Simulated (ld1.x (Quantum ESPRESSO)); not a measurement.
**Building the PAW potential for antimony (PBEsol, scalar-relativistic).**

The input file (ld1.x (Quantum ESPRESSO) 7.5):

```
&input
   title='Sb', zed=51., rel=1, dft='PBESOL', iswitch=3,
   config='[Kr] 4d10 5s2 5p2 5d-2',
   nld=3, rlderiv=2.25, eminld=-4.0, emaxld=5.0, deld=0.02
 /
 &inputp
   pseudotype=3, lpaw=.true., tm=.true., lloc=-1, rcloc=1.35,
   nlcc=.false.,
   which_augfun='BESSEL', rmatch_augfun=1.15,
   file_pseudopw='Sb.UPF', file_wfcaegen='ae.wfc', file_wfcncgen='nc.wfc', file_beta='beta', file_chi='chi', file_wfcusgen='us.wfc'
 /
6
5S  1  0   2.00   0.00  1.25  1.50  0.0
5S  1  0   0.00   0.60  1.25  1.50  0.0
5P  2  1   2.00   0.00  1.55  2.05  0.0
5P  2  1   0.00  -0.25  1.55  2.05  0.0
5D  3  2  -2.00   0.45  1.40  1.75  0.0
5D  3  2  -2.00   3.10  1.40  1.75  0.0
 &test
   configts(1)='5s2 5p2'
 /
```

Command:

```bash
ld1.x < Sb.in > Sb.out
```

The program printed (shortened: banner, matrices, multipoles, cross overlaps and the repeated all-electron block are left out):

```
[... start of the log left out ...]
     s(3D/3D) =  1.000000  <r> =   0.3055  <r2> =    0.1107  r(max) =   0.2449
     s(4D/4D) =  1.000000  <r> =   1.0291  <r2> =    1.2508  r(max) =   0.8442
     s(5S/5S) =  1.000000  <r> =   2.1552  <r2> =    5.2533  r(max) =   1.8789
     s(5P/5P) =  1.000000  <r> =   2.6600  <r2> =    8.0756  r(max) =   2.2382

     ------------------------ End of All-electron run ------------------------

     --------------------- Generating PAW atomic setup --------------------

      Generating local potential from pseudized AE potential:
      Matching radius rcloc =   1.3500

      Local pseudo, rcloc= 1.341 Estimated cut-off energy=    13.67 Ry

      Computing core charge for PAW:

       r > 1.62 : true rho core
       r < 1.62 : rho core = a sin(br)/r    a=   4.80  b=   1.67

      Integrated core pseudo-charge :   5.97
      Wfc-us  5S rcutus= 1.482  Estimated cut-off energy=    53.63 Ry
      Wfc-us  5S rcutus= 1.482  Estimated cut-off energy=    19.80 Ry
      Wfc-us  5P rcutus= 2.051  Estimated cut-off energy=    17.39 Ry
      Wfc-us  5P rcutus= 2.051  Estimated cut-off energy=    18.25 Ry
      Wfc-us  5D rcutus= 1.765  Estimated cut-off energy=    69.71 Ry
      Wfc-us  5D rcutus= 1.765  Estimated cut-off energy=    34.67 Ry

     Required augmentation: BESSEL   radius:    1.150000
     Suggested rho cutoff for augmentation:  74.56 Ry

 %%%%%%%%%%%%%%%%%%%%%%%%%%%%%%%%%%%%%%%%%%%%%%%%%%%%%%%%%%%%%%%%%%%%%%%%%%%%%%
     Error in routine new_paw_hamiltonian (1):
     negative rho
 %%%%%%%%%%%%%%%%%%%%%%%%%%%%%%%%%%%%%%%%%%%%%%%%%%%%%%%%%%%%%%%%%%%%%%%%%%%%%%

     stopping ...
```

The run stopped because the spherical valence density built from the smooth waves and the augmentation charge turned negative at some radius.

The run took about 0.91 s on one core of a shared server CPU.
